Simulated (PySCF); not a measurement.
A survey of 15N NMR shifts

- shieldings: GIAO PBE0/pcSseg-1
- coordinates at the GFN2-xTB level
- code: PySCF 2.14.0 with density-fitted response routines
- no relativistic terms, no solvent model, averaged over atoms made equivalent by symmetry, fast rotation or ring inversion, single conformer

Shieldings were converted by a linear fit to measured shifts: 15N: δ = -148.07 − 0.921σ (rms 6.3 ppm, 71 shifts vs CH3NO2, solution or neat liquid). Occasional misses reach two or three times the rms, and more in compound classes unlike the fitted ones.

Problem. Give the 15N shifts of `N#C[C@@H]1CO[SiH2]CC[SiH2]1`, `c1nnc(C2CC2)o1`.

Solution. 
```json
{"compound": "N#C[C@@H]1CO[SiH2]CC[SiH2]1", "environment": "nitrile nitrogen", "δ (ppm)": "-112.2"}
{"compound": "[cH:1]1[n:2][n:3][c:4]([CH:5]2[CH2:6][CH2:7]2)[o:8]1", "environment": "N2: pyridine-type nitrogen of an azole", "δ (ppm)": "-66.8"}
{"compound": "[cH:1]1[n:2][n:3][c:4]([CH:5]2[CH2:6][CH2:7]2)[o:8]1", "environment": "N3: pyridine-type nitrogen of an azole", "δ (ppm)": "-82.4"}
```

Problem. Order these by 15N shift, lowest first.
A. CS[SiH2]SCn1cccc1
B. CN(C)[SiH2]S
C. CC[P@@](C)(=O)CCC#N

Solution. B (-385.5 ppm, nitrogen bonded to 2 C, Si), A (-220.7 ppm, pyrrole-type ring nitrogen), C (-117.1 ppm, nitrile nitrogen).

Timing: 5 timed runs behind this (PBE0/pcSseg-1 NMR shielding; inputs of 14 to 21 atoms) took 14 s to 2.5 min of wall time each (median 2.1 min), on one thread of Arm Neoverse N1 or Intel Xeon at 2.5 GHz (where recorded). Some hosts were shared with other jobs.
